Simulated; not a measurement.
Species: sum formula NH₄Cl (charge 0, singlet). SMILES: Cl.N
Geometry from a B3LYP-D3(BJ)/def2-TZVP optimisation:
```xyz
6

N     -0.0162    -0.0076    -1.8900
H      0.9291     0.0057    -2.2561
H     -0.5062     0.8049    -2.2471
H     -0.4807    -0.8378    -2.2407
Cl     0.0101     0.0048     1.1842
H     -0.0014    -0.0006    -0.1579
```
Charge 0, spin multiplicity 1.

Q: Give the harmonic wavenumbers at B3LYP-D3(BJ)/def2-TZVP (finite differences of forces, unscaled).

A: 196, 242, 242, 829, 829, 1099, 1661, 1661, 2165, 3468, 3589, 3589 cm⁻¹. Zero-point energy 28.0 kcal/mol.

Q: From these and the geometry, give the ideal-gas thermochemistry at 298.15 K and 1 atm (rigid rotor, harmonic oscillator).

A: Point group C3v, rotational symmetry number 3. Rotational constants 185.8, 4.392, 4.392 GHz. S(trans) 37.85, S(rot) 19.84, S(vib) 6.19, S(elec, spin only) 0.00, S 63.9 cal/(mol K). H(298) - H(0) 3.46 kcal/mol; G - E(el) 12.4 kcal/mol.
